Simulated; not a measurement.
Reaction (formal exchange of groups at a Zn–S bond): `O[CH2][Zn][SH]` + CH₄ → `[CH3][Zn][CH2]O` + H₂S

Program: an electronic-structure code. Geometries: PBE0-D4/def2-TZVP. ΔE: electronic, gas phase. CCSD(T)/CBS adds triple-zeta CCSD(T) − MP2 to the extrapolated MP2 energy (def2 sets, frozen cores). This one scheme is used for every species. Functionals use def2-TZVPP. Scalar relativity is left out up to krypton. One conformer a species, not always the lowest.

Problem. Is it downhill or uphill in electronic energy at CCSD(T)/CBS, and by how much? (Best estimate.)

Solution. The program gave: Uphill: ΔE = +124.3 kJ/mol.

Problem. What do these levels give: PBE-D4, r2SCAN-D4, ωB97X-V, ωB97M-V, r2SCAN, HF/def2-TZVPP, MP2/def2-TZVPP, SCS-MP2/def2-TZVPP, CCSD/def2-TZVPP, CCSD(T)/def2-TZVPP, HF/def2-QZVPP, MP2/def2-QZVPP? (An estimate is asked.)

Solution. Computed: PBE-D4 122.0, r2SCAN-D4 127.5, ωB97X-V 122.4, ωB97M-V 121.5, r2SCAN 127.5, HF/def2-TZVPP 140.3, MP2/def2-TZVPP 119.5, SCS-MP2/def2-TZVPP 119.9, CCSD/def2-TZVPP 119.9, CCSD(T)/def2-TZVPP 118.6, HF/def2-QZVPP 140.7, MP2/def2-QZVPP 122.9 kJ/mol.

Largest T1 diagnostic among the species: 0.014.

From PBE to PBE0 (25 % exact exchange), in def2-TZVPP and without D4, ΔE moves by +3.9 kJ/mol. In def2-TZVPP, CCSD(T) changes the Hartree–Fock value by −21.7 kJ/mol (the triples alone add −1.3 kJ/mol) and MP2 by −20.8 kJ/mol.

Wall times of runs on species here (3 to 10 atoms): CCSD(T)/def2-TZVPP single point (2 runs), 0.3 to 0.55 s each on 2 threads; PBE0-D4/def2-TZVP relaxation (4 runs), 0.6 to 44 s each on 2 to 4 threads. The processor was Arm Neoverse V1 (where recorded). Some hosts were shared, and the program was a development build.
